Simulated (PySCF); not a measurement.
Isomers of C5H9F3P2, one GFN2-xTB conformer each. Single-point energies are computed at PBE0/pcSseg-1 (PySCF, gas phase, no added dispersion term), electronic only.

Question: Rank them by PBE0/pcSseg-1 energy, lowest first (kcal/mol).
A. `CC(C)(C)/P=P/C(F)(F)F`
B. `[CH3:1][P:2]([CH3:3])[CH2:4]/[P:5]=[CH:6]\[C:7]([F:8])([F:9])[F:10]` with C1–P2–C4–P5 78°, P2–C4–P5–C6 85°
C. `[F:1][C:2]([F:3])([F:4])[P:5]([CH2:6][PH2:7])[CH:8]1[CH2:9][CH2:10]1` with C2–P5–C6–P7 176°, P5–C6–P7–H -50° and 42°, C2–P5–C8–C9 153°
D. `[CH3:1][CH:2]([CH3:3])[CH2:4]/[P:5]=[P:6]\[C:7]([F:8])([F:9])[F:10]` with C1–C2–C4–P5 -172°, C2–C4–P5–P6 -173°
E. `[CH3:1][CH2:2][C@@H:3]([CH3:4])/[P:5]=[P:6]/[C:7]([F:8])([F:9])[F:10]` with C1–C2–C3–C4 177°, C2–C3–P5–P6 -61°
F. `[CH2:1]=[CH:2][P:3]([CH2:4][CH2:5][PH2:6])[C:7]([F:8])([F:9])[F:10]` with C1–C2–P3–C4 -172°, C2–P3–C4–C5 -175°, P3–C4–C5–P6 -179°, C4–C5–P6–H 170° and 77°
G. `[CH3:1][P:2]([CH2:3][CH2:4][PH2:5])[C:6]([F:7])=[C:8]([F:9])[F:10]` with C1–P2–C3–C4 71°, P2–C3–C4–P5 51°, C3–C4–P5–H 34° and -58°, C1–P2–C6–F7 -13°

Answer: A (0.0), D (0.6), E (0.9), B (4.7), C (12.1), F (14.8), G (32.5).

As drawn, the highest has a C=C bond outside aromatic rings, which the lowest lacks. Neighbours under 2.5 kcal/mol apart (CC(C)(C)/P=P/C(F)(F)F and CC(C)C/P=P\C(F)(F)F; CC(C)C/P=P\C(F)(F)F and CC[C@@H](C)/P=P/C(F)(F)F) can change places with a better method, another conformer or zero-point energy. GFN2-xTB itself gives, in the same order: 0.0, 5.4, 0.7, 21.2, 21.0, 29.7, 30.8. Both levels put the same isomer lowest; measured from each level's own lowest isomer, the values differ by up to 16.5 kcal/mol (CP(C)C/P=C\C(F)(F)F: 21.2 against 4.7).

Which frontier levels, dipoles and rotational constants go with these structures?

```
                  SMILES  HOMO (eV, PBE0/pcSseg-1)  LUMO (eV)  dipole (D)       A, B, C (MHz)
   CC(C)(C)/P=P/C(F)(F)F                     -7.54      -3.23        3.79  2187, 499.1, 483.7
     CC(C)C/P=P\C(F)(F)F                     -7.84      -3.20        2.56  1617, 543.4, 463.4
CC[C@@H](C)/P=P/C(F)(F)F                     -7.50      -3.18        3.78  1812, 528.0, 490.5
     CP(C)C/P=C\C(F)(F)F                     -6.85      -2.46        2.75  1622, 605.3, 515.8
      FC(F)(F)P(CP)C1CC1                     -7.52       0.02        2.17  1164, 765.8, 526.9
       C=CP(CCP)C(F)(F)F                     -7.43      -0.81        2.29  1504, 538.4, 449.4
       CP(CCP)C(F)=C(F)F                     -6.62      -0.03        1.66  1624, 513.0, 428.0
```

Run times: 7 timed runs behind this (PBE0/pcSseg-1 NMR shielding; inputs of 19 atoms) needed 41 s to 1.9 min of wall time each (median 69 s), on one thread of various Arm Neoverse and Intel Xeon processors (where recorded). Some hosts were shared with other jobs.
